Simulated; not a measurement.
Ideal-gas functions of Cl$_{2}$GeH$_{2}$ (`[Cl][GeH2][Cl]`) at 500 K and 1 bar, from a frequency run at PBE0-D4/def2-TZVP.

Molar mass 145.53 g/mol, point group C2v (symmetry number 2), electronic degeneracy 1, moments of inertia 63.903, 216.396, 273.54 u Å². Harmonic wavenumbers (cm⁻¹, unscaled): 149, 429, 441, 518, 644, 778, 852, 2192, 2207.

Use S(trans) = R[1.5 ln M + 2.5 ln T − 1.1517]; rotational temperatures θ = 24.2544 K / I; S(rot) = R[ln(√π/σ · √(T³/θAθBθC)) + 1.5]; for each mode x = 1.438777 ν̃/T, S = R[x/(eˣ − 1) − ln(1 − e⁻ˣ)] and H = RT x/(eˣ − 1); 1 cm⁻¹ = 0.0119627 kJ/mol; R = 8.31446 J/(mol·K).

Problem. By hand: the entropy, in J/(mol·K).

Solution. Translation 181.7. Rotation: θ = 0.3796, 0.1121, 0.0887 K, giving 112.2. Vibration, mode by mode: 15.42, 7.07, 6.87, 5.72, 4.28, 3.16, 2.67, 0.11, 0.11, in all 45.4. Electronic 0.0. Sum 339.3 J/(mol·K).

Problem. By hand: H − E and G − E in kJ/mol, counted from the electronic energy.

Solution. Zero-point energy ½ × 8210 × 0.0119627 = 49.1; thermal vibration 12.9; translation, rotation and pV give 4 RT = 16.6. H − E = 78.6 kJ/mol, and G − E = 78.6 − 500 × 339.3/1000 = -91.0 kJ/mol.

Vibration gives 13 % of the entropy, 15.4 J/(mol·K) of it from the mode under 150 cm⁻¹: soft modes count most, and the harmonic formula is weakest for them.

Wall times of runs on this molecule (5 atoms): PBE0-D4/def2-TZVP relaxation, 11 s; PBE0-D4/def2-TZVP vibrational analysis, 29 s. They ran on 2 threads (processor not recorded). The program was a development build.
